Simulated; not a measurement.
C10H22FeO4⁺, that is Fe(mmp)2 with one electron fewer. Total charge 1; sextet. Geometry r2SCAN-D4/def2-SVP, that of the neutral quintet; atoms count from 1.

```xyz
37

Fe    0.282   -0.403    0.130
O     0.136    0.136    1.899
C     1.015    1.107    2.385
C     2.301    0.436    2.889
C     0.339    1.897    3.508
C     1.350    2.074    1.228
O     1.656    1.261    0.093
C     1.898    1.953   -1.120
H     2.036   -0.332    3.631
H     2.819   -0.060    2.053
H     2.995    1.157    3.354
H     0.120    1.219    4.346
H    -0.616    2.311    3.148
H     0.972    2.721    3.879
H     2.211    2.732    1.457
H     0.469    2.703    0.991
H     1.940    1.189   -1.908
H     2.849    2.512   -1.065
H     1.074    2.656   -1.341
O     0.365   -0.852   -1.668
C    -0.689   -1.572   -2.235
C    -0.454   -3.077   -2.038
C    -0.804   -1.231   -3.722
C    -1.995   -1.152   -1.525
O    -1.720   -1.169   -0.123
C    -2.765   -0.714    0.721
H     0.532   -3.341   -2.448
H    -0.456   -3.321   -0.964
H    -1.223   -3.690   -2.538
H     0.113   -1.552   -4.239
H    -0.901   -0.141   -3.847
H    -1.667   -1.726   -4.200
H    -2.841   -1.832   -1.747
H    -2.274   -0.121   -1.823
H    -2.333   -0.627    1.727
H    -3.607   -1.427    0.716
H    -3.126    0.279    0.395
```

Single mean-field runs in def2-TZVP are fitted with def2-universal-jkfit.

Estimate the Mulliken populations of the heavy atoms from the PBE0/def2-TZVP orbitals of the program.


```csv
atom,charge (e),spin (α − β),d electrons
Fe1,0.89,4.26,6.04
O2,-0.48,0.27,–
C3,0.28,-0.01,–
C4,-0.40,0.02,–
C5,-0.36,0.01,–
C6,-0.09,0.01,–
O7,-0.32,0.06,–
C8,-0.24,0.00,–
O20,-0.48,0.27,–
C21,0.28,-0.01,–
C22,-0.40,0.02,–
C23,-0.36,0.01,–
C24,-0.09,0.01,–
O25,-0.32,0.06,–
C26,-0.24,0.00,–
```
Mulliken values depend strongly on the basis.

Where does the spin sit?

Summed by element: Fe 4.26, O 0.66, C 0.05, H 0.02, of 5 unpaired in all. Largest on single atoms: Fe1 4.26, O2 0.27, O20 0.27.

And the Mayer bond orders between heavy atoms (over 0.3)?

Fe1–O2 1.03 (1.85 Å); Fe1–O7 0.41 (2.16 Å); Fe1–O20 1.03 (1.85 Å); Fe1–O25 0.41 (2.16 Å); O2–C3 0.84 (1.40 Å); C3–C4 1.01 (1.54 Å); C3–C5 1.00 (1.53 Å); C3–C6 0.95 (1.54 Å); C6–O7 0.85 (1.43 Å); O7–C8 0.89 (1.42 Å); O20–C21 0.84 (1.40 Å); C21–C22 1.01 (1.54 Å); C21–C23 1.00 (1.53 Å); C21–C24 0.95 (1.54 Å); C24–O25 0.85 (1.43 Å); O25–C26 0.89 (1.42 Å).
